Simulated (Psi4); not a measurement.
Input for Psi4:
```
memory 2 GB

molecule mol {
-1 2
  Si   -1.211100    0.123300    0.021700
  Ge    1.105600   -0.108200   -0.020100
  H    -1.781500   -0.709800    1.081000
  H    -1.582200    1.516300    0.266700
  H    -1.775700   -0.295200   -1.262100
  H     1.611000   -1.425500   -0.541400
  H     1.845800    0.893200   -0.858400
  H     2.607320    0.143040    2.911840
}

set basis 3-21g
set reference uhf
set stability_analysis check
set scf_type pk

energy('scf')
print_variables()
```

Task: What does this run give for the <S^2>, nuclear repulsion energy, total energy?

Result: 
| Item | Value |
|---|---|
| <S^2> | 0.755 |
| nuclear repulsion energy | 169.1446 Eh |
| total energy | -2356.0840 Eh |

A gas-phase anion may not be bound at this level; its values then depend on the basis.

These values belong to the state on which the SCF converged, which isn't shown to be the lowest.
